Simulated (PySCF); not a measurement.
C2H6ClFSi2, SMILES [Si@@H]1([C@@H](F)C[SiH2]1)Cl. Atoms are numbered in the order given.

```xyz
12

F      0.3952    -2.3024    -0.4531
C     -0.1398    -1.0978    -0.8671
C     -1.5338    -0.7995    -0.2811
Si    -1.5297     1.1198    -0.4603
Si     0.7436     0.5494    -0.3841
Cl     1.4066     0.4564     1.5913
H     -0.2083    -1.1182    -1.9743
H     -1.5097    -1.0152     0.8013
H     -2.3528    -1.3819    -0.7304
H     -2.1747     1.8706     0.6495
H     -2.0450     1.5937    -1.7768
H      1.8680     1.0286    -1.2327
```
Charge 0, spin multiplicity 1.

Coordinates come from a B3LYP-D3(BJ)/def2-SVP optimisation. The structure was generated by enumeration; whether it is a known compound was not checked.

Computed with PBE/def2-TZVP (PySCF).

ESP charges are fitted to the potential on shells at 1.4 to 2.0 van der Waals radii. Atomic charges (e):

```
atom    IAO  Löwdin  meta-Löwdin  ESP fit
----  -----  ------  -----------  -------
F1    -0.30    0.12        -0.29    -0.23
C2    -0.08   -0.47        -0.02     0.23
C3    -0.54   -0.37        -0.44    -0.42
Si4    0.40    0.20         0.30     0.16
Si5    0.61   -0.06         0.51     0.01
Cl6   -0.29    0.22        -0.27    -0.10
H7     0.14    0.14         0.11     0.08
H8     0.17    0.16         0.14     0.17
H9     0.16    0.13         0.13     0.14
H10   -0.07   -0.02        -0.05    -0.02
H11   -0.09   -0.02        -0.06    -0.03
H12   -0.09   -0.03        -0.07     0.02
```

Computed Mayer and Wiberg (Löwdin basis) orders of the bonds:
| bond | Mayer | Wiberg |
|---|---|---|
| F1–C2 | 1.03 | 1.67 |
| C2–C3 | 0.98 | 1.24 |
| C3–Si4 | 0.95 | 1.10 |
| C2–Si5 | 0.94 | 1.05 |
| Si4–Si5 | 0.94 | 1.04 |
| Si5–Cl6 | 1.15 | 1.80 |
| C2–H7 | 0.92 | 0.83 |
| C3–H8 | 0.93 | 0.83 |
| C3–H9 | 0.92 | 0.87 |
| Si4–H10 | 0.93 | 0.94 |
| Si4–H11 | 0.92 | 0.93 |
| Si5–H12 | 0.91 | 0.92 |
